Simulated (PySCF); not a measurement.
Isomers of C4H5Br. Method: PBE0-D3(BJ)/def2-SVP geometry optimisation, gas phase in PySCF 2.14.0. Energies are electronic, without zero-point or thermal terms, for one conformer each. No frequencies were run at this level. Point groups hold within 0.08 Å.

**Question.** Order them by energy at this level, lowest first, and give relative energies in kJ/mol.
A. `Br[C@]12C[C@H]1C2`
B. `C=C1C[C@H]1Br`
C. `[CH2:1]=[C:2]=[CH:3][CH2:4][Br:5]` with C2–C3–C4–Br5 -116°
D. `C[C@H]1C=C1Br`

**Answer.** C (0.0), B (8.7), A (24.1), D (66.8).

As drawn, the lowest has cumulated double bonds, which the highest lacks; the highest has a three-membered ring, which the lowest lacks. Neighbours about 10 kJ/mol apart or less (C=C=CCBr and C=C1C[C@H]1Br) can change places with a better method, another conformer or zero-point energy.

```
           SMILES       E (Eh)  E rel (kJ/mol)  dipole (D)  point group      A, B, C (MHz)
         C=C=CCBr  -2728.61858             0.0        2.02           C1  13438, 1132, 1095
    C=C1C[C@H]1Br  -2728.61525             8.7        1.73           C1   7953, 1771, 1544
Br[C@]12C[C@H]1C2  -2728.60940            24.1        1.23           Cs   8887, 2029, 1817
    C[C@H]1C=C1Br  -2728.59313            66.8        0.95           C1   9000, 1576, 1406
```

Run times: 4 timed runs behind this (PBE0-D3(BJ)/def2-SVP geometry optimisation; inputs of 10 atoms) took 27 to 70 s of wall time each, on one thread of Arm Neoverse N1 or Arm Neoverse V2 (where recorded). Some hosts were shared, so the times are rough.
